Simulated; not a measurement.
Reactions of C3H6B2 (`CBC1=CB1`).

Calculated with an electronic-structure code (gas phase, PBE0-D4/def2-TZVP geometries, no zero-point term in ΔE). CCSD(T)/CBS is the MP2 limit (def2-TZVPP, def2-QZVPP) plus CCSD(T) − MP2 in def2-TZVPP, frozen cores. This one scheme is used for every species, atoms too. Double bonds are as drawn, so ΔE can hold a change between cis and trans. Open shells (•) are unrestricted, without spin–orbit coupling. Spin–orbit coupling would lower the free atoms: a little for B, C. Bonds to Br are less sure, by a few kJ/mol each and by 10 to 20 or more in all where they break to atoms, as the def2 sets lack core-valence functions. Scalar relativity is left out up to krypton. Each species was taken in one conformer, which may not be the lowest. Close contacts that the SMILES don't draw, and that count in the energies: S···B 2.15 Å in `CBCS`.

(1) Order these by ΔE at CCSD(T)/CBS, lowest first. (Best estimate.)
A. `CBC1=CB1` + `OCS` → `CBCS` + `OC1=CB1`
B. `CBC1=CB1` + `FCCl` → `CBCF` + `ClC1=CB1`
C. `CBC1=CB1` + H₂S → `CBS` + `B1C=C1`
D. `CBC1=CB1` + `CC(O)S` → `COC(C)S` + `BC1=CB1`
E. `CBC1=CB1` → `C#CBBC`
F. `CBC1=CB1` → 2 B• + 3 C• + 6 H•
G. `CBC1=CB1` + `F/C=C/Br` → `CB/C=C/Br` + `FC1=CB1`

Largest T1 diagnostic: 0.014, for B•.

Results:

(1) C (-44.7 kJ/mol), A (-19.1 kJ/mol), G (+13.1 kJ/mol), B (+46.6 kJ/mol), D (+74.4 kJ/mol), E (+97.5 kJ/mol), F (+4515.6 kJ/mol).

Wall-clock times of runs on species here (3 to 13 atoms): PBE0-D4/def2-TZVPP single point (17 runs), 0.25 to 7.5 s each; PBE0-D4/def2-TZVP vibrational analysis (16 runs), 2.9 s to 7.4 min each. They ran on 2 to 4 threads of various AMD EPYC, Arm Neoverse and Intel Xeon processors (where recorded). Some hosts were shared, so the times are rough. The program was a development build.
